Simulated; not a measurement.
H4SSi2, SMILES `[SiH3][Si]S` (charge 0, multiplicity 3).

Cartesian coordinates (Å):
SMILES: [SiH3][Si]S
```xyz
7

Si    -1.1319    -0.3529     0.3444
Si     0.3375     1.1424    -0.6873
S      2.2593     0.4035    -1.2256
H     -2.4183     0.3674     0.5290
H     -0.6120    -0.7858     1.6700
H     -1.3472    -1.5535    -0.5070
H      2.9127     0.7790    -0.1097
```
Charge 0, spin multiplicity 3.

### Question
Give the CASSCF energy and the corrected energy for frozen-core SC-NEVPT2@CASSCF(2e,2o)/cc-pVTZ // PBE0-D3(BJ)/def2-TZVP run with an electronic-structure code.

### Answer

- CASSCF energy = -977.7289 Ha
- corrected energy = -978.1139 Ha
